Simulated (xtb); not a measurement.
xtb input:

```bash
xtb mol.xyz --gfn 1 --sp --chrg 0 --uhf 1
```
mol.xyz:
```
8

C      1.91512350    -0.50322873    -0.29802988
C      0.84547305    -0.21616197     0.52891210
C     -0.40939998     0.10791624     0.10113902
F     -1.42306414     0.38014917     0.90587668
F     -0.77318169     0.19147699    -1.16651327
H      1.81731917    -0.48743761    -1.37366532
H      2.87732828    -0.75088437     0.12237704
H      0.96438556    -0.23746665     1.60489010
```

Q: What final total energy does it print?

A: -18.15907 Eh (GFN1-xTB).
